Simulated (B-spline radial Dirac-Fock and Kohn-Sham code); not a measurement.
# Binding energies of Po⁶⁹⁺

System: polonium as Po⁶⁹⁺, [Ne] 3s2 3p3; nuclear rms radius 5.5628 fm (A = 209).

These are calculated numbers from a radial atomic solver; the model is Dirac-Fock (average of configuration) total-energy differences with a finite nucleus, the Breit interaction including its frequency dependence, and self-energy and vacuum-polarisation corrections. No correlation. Energies are counted from the vacuum level. Not every subshell is listed.

All terms are in eV, carry their sign (relaxation lowers the binding energy) and add up to the binding energy; ⟨r⟩ is the mean radius of the orbital in the initial state.

```
  subshell  −ε (Koopmans)  relaxation    Breit  self-energy  vacuum polarisation  binding energy  ⟨r⟩ (bohr)
    K (1s)        99796.0      -33.27  -346.98      -238.95                52.63               ?       0.016
   L1 (2s)        22855.1       -6.34   -40.95       -37.89                 7.90         22777.9       0.064
L3 (2p3/2)        19706.6       -6.90   -36.59        -3.58                -0.23         19659.3       0.061
   M1 (3s)         9147.8       -0.68   -10.08       -10.31                 2.10          9128.9       0.156
 M2,3 (3p)         8481.0       -0.72   -11.29        -1.15                 0.03          8467.9       0.159
```

Q: Which binding energy belongs in the row of K (1s)?

A: 99229.4 eV, the sum of the terms in that row (to rounding).

For the deepest level, K (1s), the Breit terms make up -0.350 % of the binding energy, QED -0.188 % and orbital relaxation -0.034 %.

Going to the tabulated ground configuration of the next ion removes an electron from M2,3 (3p), computed at 8467.9 eV. NIST lists 8240 ± 50 eV as the ionisation energy of this species (theoretical), -227.89 eV from the computed value. Where a p, d or f shell is open in either ion the computed value averages over both j values and all terms, while the table refers to the lowest levels; that difference holds spin-orbit splitting (largest in heavy or highly charged ions), term energies where several electrons share open shells, and correlation, and it can reach 10 % or more.
